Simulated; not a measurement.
The numbers below are computed, except where a source is named.
Initial-state core-level shifts of neutral neptunium when its valence configuration changes from [Rn] 5f4 6d1 7s2. Code: a radial shooting solver on a logarithmic mesh with Libxc functionals. Model: Dirac Kohn-Sham, PBE, spin-unpolarised, spherical densities, point nucleus; open shells fill j = l - 1/2 first. Shifts are changes of the shell-averaged eigenvalues in eV (positive: less bound).

| valence | 1s | 2s | 4f | 6s |
|---|---|---|---|---|
| 5f3 6d1 7s2 7p1 | -6.665 | -7.002 | -7.295 | -5.198 |
| 5f5 7s2 | +3.735 | +3.953 | +4.217 | +2.653 |
| 5f2 6d1 7s2 7p2 | -14.081 | -14.835 | -15.450 | -10.634 |
| 5f3.5 6d1.5 7s2 | -2.095 | -2.226 | -2.381 | -1.392 |
| 5f4.5 6d1 7s1.5 | +2.358 | +2.497 | +2.626 | +1.824 |
| 5f4 6d2 7s1 | +0.885 | +0.933 | +0.912 | +0.992 |
| 5f4 6d0.5 7s2 7p0.5 | -1.070 | -1.093 | -1.079 | -1.124 |
| 5f4 6d3 | +1.531 | +1.621 | +1.585 | +1.747 |
| 5f4.5 6d1.5 7s1 | +2.692 | +2.851 | +2.970 | +2.223 |

Cost: 10 timed runs behind this needed 0.19 to 0.21 s of wall time each (median 0.2 s), on one thread (processor not recorded).
